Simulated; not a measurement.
The mean radii <r> (bohr) of the occupied orbitals of an atom or ion are listed with their occupations. Method: Dirac Kohn-Sham, LDA (Slater exchange, Perdew-Wang correlation), spin-unpolarised, spherical densities, finite nucleus; Fermi nuclear charge, rms radius of each element as measured or else 0.836 A^(1/3) + 0.57 fm; computed with a radial shooting solver on a logarithmic mesh with Libxc functionals.

orbital  occ.      <r>
1s1/2       2  0.01144
2s1/2       2  0.04707
2p1/2       2  0.03734
2p3/2       4  0.04919
3s1/2       2   0.1234
3p1/2       2   0.1149
3p3/2       4   0.1361
3d3/2       4   0.1165
3d5/2       6   0.1225
4s1/2       2   0.2652
4p1/2       2   0.2615
4p3/2       4   0.3011
4d3/2       4   0.2935
4d5/2       6   0.3046
4f5/2       6   0.2850
4f7/2       8   0.2901
5s1/2       2   0.5253
5p1/2       2   0.5360
5p3/2       4   0.6068
5d3/2       4   0.6385
5d5/2       6   0.6582
6s1/2       2   0.9538
5f5/2       1   0.7228

Name the element and its charge. Open shells, if any, fill j = l - 1/2 first.

Answer. Z = 103, lawrencium, charge +22: Lr22+ in [Hg] 5f1. The 1s radius gives Z: for a bare nucleus <r> = (2 gamma + 1)/(2Z) with gamma = sqrt(1 - (Z/c)^2), 0.01126 bohr for Z = 103, and screening makes it slightly larger (0.01144 here). The occupations add up to 81, and the charge is Z minus that.

The calculation behind this took 0.24 s of wall time on one thread of Arm Neoverse N1. The host was shared with other jobs.
